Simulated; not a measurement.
A nudged elastic band was laid between two geometries of Cl2Zn + H2 (5 atoms, charge 0, multiplicity 1).

The calculation used an electronic-structure code, RKS B3LYP-D4/def2-TZVP.

| Item | Value |
| --- | --- |
| movable images | 7 |
| climbing image | yes |
| spring | 5.0 eV/Å² |
| optimiser | quadratic models (default) |
| start path | through a guess of the saddle point |
| force threshold | 0.05 eV/Å |
| iteration limit | 60 |
| end points | relaxed |

First end point:

```xyz
5
Properties=species:S:1:pos:R:3
Zn 0.434 0.000 0.249
Cl 0.963 0.000 2.283
Cl -0.003 0.000 -1.807
H -2.424 0.000 0.526
H -2.255 0.000 1.253
```

Last end point:

```xyz
5
Properties=species:S:1:pos:R:3
Zn -0.989 0.000 -0.650
Cl 0.163 0.000 2.131
Cl 0.932 0.000 -1.565
H -2.443 0.000 -0.189
H -0.947 0.000 2.777
```

(1) What changes between the two ends?

(2) What energy profile does the band end with?

(3) What is the geometry of the highest image?

(4) What are the harmonic wavenumbers there?

## Answers

(1) Bonds broken: Zn1–Cl2, H4–H5. Bonds formed: Zn1–H4, Cl2–H5. Cl2Zn + H2 becomes ClH + ClHZn.

(2) The run converged. The highest image is number 4 of 0 to 8, 1.55 eV above the first end and 0.63 eV above the last; the last end lies 0.92 eV above the first. A vibrational analysis at the climbing image gives one clearly imaginary mode, 1061i cm⁻¹: a first-order saddle point. The orbitals stay closed-shell, which can raise the energy where a bond breaks towards radicals; this wasn't checked here.

```json
{"image": "0", "path coordinate (Å)": "0.00", "energy (eV)": "0.00", "Zn1–Cl2 (Å)": "2.10", "H4–H5 (Å)": "0.75", "Zn1–H4 (Å)": "2.87"}
{"image": "1", "path coordinate (Å)": "0.49", "energy (eV)": "0.03", "Zn1–Cl2 (Å)": "2.11", "H4–H5 (Å)": "0.75", "Zn1–H4 (Å)": "2.70"}
{"image": "2", "path coordinate (Å)": "0.98", "energy (eV)": "0.24", "Zn1–Cl2 (Å)": "2.14", "H4–H5 (Å)": "0.75", "Zn1–H4 (Å)": "2.32"}
{"image": "3", "path coordinate (Å)": "1.47", "energy (eV)": "0.86", "Zn1–Cl2 (Å)": "2.25", "H4–H5 (Å)": "0.81", "Zn1–H4 (Å)": "1.93"}
{"image": "4", "path coordinate (Å)": "1.96", "energy (eV)": "1.55", "Zn1–Cl2 (Å)": "2.49", "H4–H5 (Å)": "1.09", "Zn1–H4 (Å)": "1.67"}
{"image": "5", "path coordinate (Å)": "2.45", "energy (eV)": "1.15", "Zn1–Cl2 (Å)": "2.85", "H4–H5 (Å)": "1.59", "Zn1–H4 (Å)": "1.55"}
{"image": "6", "path coordinate (Å)": "2.95", "energy (eV)": "0.98", "Zn1–Cl2 (Å)": "3.14", "H4–H5 (Å)": "2.14", "Zn1–H4 (Å)": "1.53"}
{"image": "7", "path coordinate (Å)": "3.44", "energy (eV)": "0.93", "Zn1–Cl2 (Å)": "3.05", "H4–H5 (Å)": "2.71", "Zn1–H4 (Å)": "1.53"}
{"image": "8", "path coordinate (Å)": "3.93", "energy (eV)": "0.92", "Zn1–Cl2 (Å)": "3.01", "H4–H5 (Å)": "3.32", "Zn1–H4 (Å)": "1.52"}
```

(3) 
```xyz
5
Properties=species:S:1:pos:R:3
Zn -0.632 0.000 -0.140
Cl 0.196 0.000 2.209
Cl 0.390 0.000 -1.989
H -1.999 0.000 0.817
H -1.241 0.000 1.606
```

(4) 1061i, 95, 234, 282, 415, 990, 1002, 1358, 1654 cm⁻¹.

The run took 110 s on 4 threads of Arm Neoverse V2, with other jobs on the host, peak memory 0.37 GiB.
